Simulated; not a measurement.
Isolated molecules relaxed with PBE0-D4/def2-TZVP; ΔE leaves out vibrations. CBS: MP2 limit from def2 TZ/QZ plus the TZ coupled-cluster correction, frozen cores. This one scheme is used for every species. DFT in def2-TZVPP. B3LYP here is the variant with VWN-RPA as its local correlation; programs differ in this. One conformer a species, not always the lowest.

`BN[SiH]1CN1` + HCl → `Cl[SiH]1CN1` + `BN`  (ligand exchange at the Si–N bond)

```tsv
level	ΔE (kJ/mol)	difference from CCSD(T)/CBS
PBE-D4	-52.2	-8.7
r2SCAN-D4	-50.3	-6.8
PBE0-D4	-50.0	-6.5
B3LYP-D4	-46.8	-3.3
B2PLYP	-47.6	-4.1
PBE	-54.6	-11.1
B3LYP	-50.4	-6.9
MP2/def2-TZVPP	-44.0	-0.5
SCS-MP2/def2-TZVPP	-42.9	0.6
CCSD(T)/def2-TZVPP	-41.1	2.4
HF/def2-QZVPP	-44.1	-0.6
MP2/def2-QZVPP	-45.1	-1.6
SCS-MP2/def2-QZVPP	-44.0	-0.5
HF/CBS(def2)	-44.0	-0.5
MP2/CBS(def2)	-46.4	-2.9
CCSD/CBS(def2)	-43.1	0.4
CCSD(T)/CBS	-43.5	0
```

Largest T1 diagnostic among the species: 0.013.

The D4 term adds +3.6 kJ/mol with B3LYP and +2.1 kJ/mol with PBE0; it sums over pairs of atoms, weighted by their polarisabilities, and B3LYP, whose exchange is more repulsive, gets the larger term.

CCSD(T)/CBS has its own doubt, a few kJ/mol and more with outer-core shells, so smaller differences from it don't rank the levels.

Wall times of runs on species here (2 to 12 atoms): PBE-D4/def2-TZVPP single point (4 runs), 0.25 to 3.1 s each; MP2/def2-QZVPP single point (2 runs), 21 to 33 s each. They ran on 2 to 4 threads of Arm Neoverse V1 or Intel Xeon Platinum 8259CL (where recorded). Some hosts were shared with other jobs. The program was a development build.
